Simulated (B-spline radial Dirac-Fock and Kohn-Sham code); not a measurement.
Form factor and incoherent scattering function of Tc

System: the free technetium atom in the configuration [Kr] 4d6 5s1 (not the ground configuration).

Model: Dirac-Fock densities. Program: a radial B-spline solver. f₀ is the Fourier transform of the spherical electron density, S the Waller-Hartree incoherent function, and s = sin θ/λ. The electron scattering factor follows from the Mott-Bethe formula f_e = 0.023934 Å⁻¹·(Z − f₀)/s².

| s (Å⁻¹) | f₀ | S | f_e (Å) |
| --- | --- | --- | --- |
| 0 | 43.000 | 0.000 | – |
| 0.08 | 40.734 | 2.732 | 8.474 |
| 0.09 | 40.231 | 3.218 | 8.180 |
| 0.12 | 38.610 | 4.623 | 7.296 |
| 0.14 | 37.482 | 5.511 | 6.738 |
| 0.18 | 35.221 | 7.181 | 5.746 |
| 0.22 | 33.037 | 8.728 | 4.927 |
| 0.27 | 30.498 | 10.517 | 4.105 |
| 0.33 | 27.805 | 12.511 | 3.340 |
| 0.41 | 24.841 | 14.977 | 2.585 |
| 0.51 | 21.999 | 17.716 | 1.932 |
| 0.63 | 19.426 | 20.402 | 1.422 |
| 0.78 | 16.822 | 22.990 | 1.030 |
| 0.96 | 14.056 | 25.478 | 0.752 |
| 1.19 | 11.026 | 28.144 | 0.540 |
| 1.47 | 8.376 | 30.789 | 0.383 |
| 1.82 | 6.514 | 33.310 | 0.264 |
| 2.25 | 5.388 | 35.520 | 0.178 |
| 2.78 | 4.472 | 37.410 | 0.119 |
| 3.43 | 3.456 | 38.982 | 0.080 |
| 4.24 | 2.447 | 40.201 | 0.054 |
| 5.24 | 1.713 | 41.049 | 0.036 |
| 6.48 | 1.298 | 41.648 | 0.024 |

f₀ starts at the number of electrons, 43, and has fallen to half at s ≈ 0.53 Å⁻¹. The sum of ⟨r²⟩ over the electrons is 56.14 bohr². It fixes the forward electron scattering factor, f_e(0) = (a₀/3)Σ⟨r²⟩ = 9.902 Å.

Values without a named source are computed, but for edge energies of neutral atoms, which are taken from tables.
